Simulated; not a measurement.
Q: Successive ionisation energies (eV) of one element, from differences of total energies of ions in their ground configurations, starting at charge 0: 10.525, 18.905, 27.997, 37.670, 53.505, 65.080, 91.742, 105.25, 154.53, 175.35, 196.74, 218.67, 241.12, 264.06, 293.71, 318.03, 342.79, 367.98, 475.71, 503.57, 531.73, 560.17. All-electron calculation, Dirac Kohn-Sham, BLYP, spin-unpolarised, spherical densities, finite nucleus; open shells fill j = l - 1/2 first; Fermi nuclear charge, rms radius 5.6915 fm. Program: a radial shooting solver on a logarithmic mesh with Libxc functionals. Which element is it?

A: Radon (Z = 86). The first species listed is Rn in [Rn], the last Rn21+ in [Kr] 4d10 4f14 5s2 5p3.

Time and hardware: 23 timed runs behind this took 0.13 to 0.16 s of wall time each (median 0.14 s), on one thread (processor not recorded).
